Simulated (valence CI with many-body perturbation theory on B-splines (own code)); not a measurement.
**Energy levels of Bh XXXIV**

Calculated by configuration interaction combined with many-body perturbation theory (CI+MBPT): six valence electrons over a frozen Dirac-Fock core [Xe] 4f14, radial functions for each j: 7 s, 7 p, 8 d, 6 f, 4 g, 1 h, with the one-electron correlation potential Σ1, the two-electron term Σ2, the three-electron term Σ3, Breit, model QED; selected CI, second order for the rest, scaled by the run's own slope (own B-spline code, finite nucleus).

The last digits are not significant, and no measured levels were compared; by estimate large intervals hold to a few tenths of a per cent, small ones and those within an open d or f shell to about a per cent. Not all symmetries were solved, so the list stops early. Among the levels kept, up to 460 cm⁻¹ of a level comes from second order outside the variational space, and about a tenth of that is noise between levels of different J, which matters for small intervals. Only levels of the ground parity were solved; by the run's estimate the other parity begins above the list, which can be wrong where configurations are misplaced.

Levels 1 to 7 of 7, with energies above the lowest level, (5d3/2^4 5d5/2^2) J=4. "Leading %" is the weight of the configuration and term that name the level; weights of strongly mixed levels are sums over their largest components and can fall short. In the jj column 3d3/2^4 stands for four electrons in 3d with j = 3/2.

```
No.  Configuration  Term  J  E (cm⁻¹)  Leading %              Leading jj  Second component
  1            5d6    3F  4       0.0         41  5d3/2^4 5d5/2^2 (98 %)       27 % 5d6 5D
  2            5d6    3P  2     17175         37  5d3/2^4 5d5/2^2 (98 %)       22 % 5d6 3D
  3            5d6    3P  0     61339         57  5d3/2^4 5d5/2^2 (96 %)       30 % 5d6 1S
  4            5d6    5D  3    213580         57  5d3/2^3 5d5/2^3 (98 %)       26 % 5d6 3F
  5            5d6    5D  4    216710         46  5d3/2^3 5d5/2^3 (98 %)       22 % 5d6 3H
  6            5d6    5D  1    224680         43  5d3/2^3 5d5/2^3 (98 %)       31 % 5d6 3P
  7            5d6    3G  5    237120         62  5d3/2^3 5d5/2^3 (99 %)       38 % 5d6 3H
```

The ionisation energy to 5d5 2D_5/2 of the next ion comes out as 1089.2 eV (NIST: 1088 ± 5 eV (theoretical)). All 7 levels together are meant to be complete up to 239330 cm⁻¹.

Timing: the calculation behind this took 42 min of wall time on one thread of Intel Xeon at 2.3 GHz. The host was shared with other jobs.
